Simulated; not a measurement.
Reaction (substitution at a C–O bond): `O=COC[SiH2]Cl` + CH₃NH₂ → `CNC[SiH2]Cl` + `O=CO`

Gas-phase electronic energies from the program, PBE0-D4/def2-TZVP geometries. CCSD(T)/CBS adds triple-zeta CCSD(T) − MP2 to the extrapolated MP2 energy (def2 sets, frozen cores). This one scheme is used for every species. Functionals use def2-TZVPP. B3LYP here is the variant with VWN-RPA as its local correlation; programs differ in this. One conformer a species, not always the lowest.

```csv
level,ΔE (kJ/mol),difference from CCSD(T)/CBS
PBE-D4,-21.0,-1.8
r2SCAN-D4,-17.8,1.4
PBE0-D4,-22.9,-3.7
B3LYP-D4,-17.7,1.5
ωB97X-V,-19.0,0.2
ωB97M-V,-20.6,-1.4
B2PLYP,-16.9,2.3
r2SCAN,-17.2,2.0
PBE0,-21.0,-1.8
SCS-MP2/def2-TZVPP,-20.0,-0.8
CCSD(T)/def2-TZVPP,-19.5,-0.3
MP2/def2-QZVPP,-23.2,-4.0
SCS-MP2/def2-QZVPP,-19.8,-0.6
HF/CBS(def2),-13.9,5.3
MP2/CBS(def2),-23.3,-4.1
CCSD/CBS(def2),-19.6,-0.4
CCSD(T)/CBS,-19.2,0
```

Largest T1 diagnostic among the species: 0.016.

In def2-TZVPP, CCSD(T) changes the Hartree–Fock value by −5.0 kJ/mol (the triples alone add +0.3 kJ/mol) and MP2 changes it by −9.0 kJ/mol. The D4 term adds −3.2 kJ/mol with B3LYP and −1.8 kJ/mol with PBE0; it sums over pairs of atoms, weighted by their polarisabilities, and B3LYP, whose exchange is more repulsive, gets the larger term.

CCSD(T)/CBS has its own doubt, a few kJ/mol and more with outer-core shells, so smaller differences from it don't rank the levels.

Wall times of runs on species here (5 to 13 atoms): PBE-D4/def2-TZVPP single point (4 runs), 1.1 to 3.4 s each on 2 to 4 threads; B3LYP-D4/def2-TZVPP single point (4 runs), 1.5 to 7 s each on 2 to 4 threads; PBE0-D4/def2-TZVP relaxation (4 runs), 4.4 to 72 s each on 2 to 4 threads; CCSD(T)/def2-QZVPP single point, 8 min on 2 threads. They ran on AMD EPYC or Arm Neoverse V1 (where recorded). Some hosts were shared, and the program was a development build.
